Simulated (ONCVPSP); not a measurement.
# astatine (At): ONCV pseudisation with PBE, scalar-relativistic reference atom.

Input for ONCVPSP 4.0.1:

```
# ATOM AND REFERENCE CONFIGURATION
# atsym  z   nc   nv     iexc    psfile
  At 85.00   12    3        4      upf
#
#   n    l    f
    1    0    2.00
    2    0    2.00
    2    1    6.00
    3    0    2.00
    3    1    6.00
    3    2   10.00
    4    0    2.00
    4    1    6.00
    4    2   10.00
    4    3   14.00
    5    0    2.00
    5    1    6.00
    5    2   10.00
    6    0    2.00
    6    1    3.00
#
# PSEUDOPOTENTIAL AND OPTIMIZATION
# lmax
    2
#
#   l,   rc,      ep,       ncon, nbas, qcut
    0    1.40    0.00    4    7    4.20
    1    1.60    0.00    4    7    5.20
    2    1.85    0.00    4    9    8.30
#
# LOCAL POTENTIAL
# lloc, lpopt,  rc(5),   dvloc0
    4    1    1.00   -1.00
#
# VANDERBILT-KLEINMAN-BYLANDER PROJECTORs
# l, nproj, debl
    0    2    2.20
    1    2    1.80
    2    1    0.40
#
# MODEL CORE CHARGE
# icmod, fcfact, rcfact
    3    2.00    1.40
#
# LOG DERIVATIVE ANALYSIS
# epsh1, epsh2, depsh
   -4.00    5.00    0.02
#
# OUTPUT GRID
# rlmax, drl
    6.00    0.01
#
# TEST CONFIGURATIONS
# ncnf
    4
# nvcnf
#   n    l    f
    3
    5    2   10.00
    6    0    2.00
    6    1    5.00
#
    3
    5    2   10.00
    6    0    2.00
    6    1    4.00
#
    3
    5    2   10.00
    6    0    2.00
    6    1    2.00
#
    3
    5    2    9.00
    6    0    2.00
    6    1    5.00
#
```

Command:

```bash
oncvpsp.x < At.dat > At.out
```

Output (shortened: citation, most of the input echo, consistency checks and plot data are left out):

```
ONCVPSP  (Optimized Norm-Conservinng Vanderbilt PSeudopotential)
scalar-relativistic version 4.0.1

#   n    l    f        energy (Ha)
    1    0    2.00    -3.5266204E+03
    2    0    2.00    -6.3990940E+02
    2    1    6.00    -5.4413914E+02
    3    0    2.00    -1.5666541E+02
    3    1    6.00    -1.2950553E+02
    3    2   10.00    -1.0312768E+02
    4    0    2.00    -3.7440531E+01
    4    1    6.00    -2.8549292E+01
    4    2   10.00    -1.8666168E+01
    4    3   14.00    -7.8544789E+00
    5    0    2.00    -7.5588128E+00
    5    1    6.00    -4.9967070E+00
    5    2   10.00    -2.1554577E+00
    6    0    2.00    -1.3685297E+00
    6    1    3.00    -8.4792183E-01

Reference configufation results
  iterations    26
  all-electron total energy (Ha)   -2.28668529D+04

Begin loop to  construct optimized pseudo wave functions
and semi-local pseudopoentials for all angular momenta

   Wellstate for l =  0  n =  8
     eigenvalue =   0.8315
     asymptotic potential =   1.3315
     half-point radius =  3.9489

Calculating optimized projector #   1

 for l=   0

    Fraction of norm inside rc  0.189526
    Optimizing pswf for qcut=   4.21 a_B^-1,  ecut=   8.85 Ha

optimize: ERROR ps0norm > uunorm, code will stop
```

The run stopped because the continuity conditions at rc already need more norm inside rc than the all-electron wave has, so norm conservation cannot be met.

The run took about 0.41 s on one core of a shared server CPU.
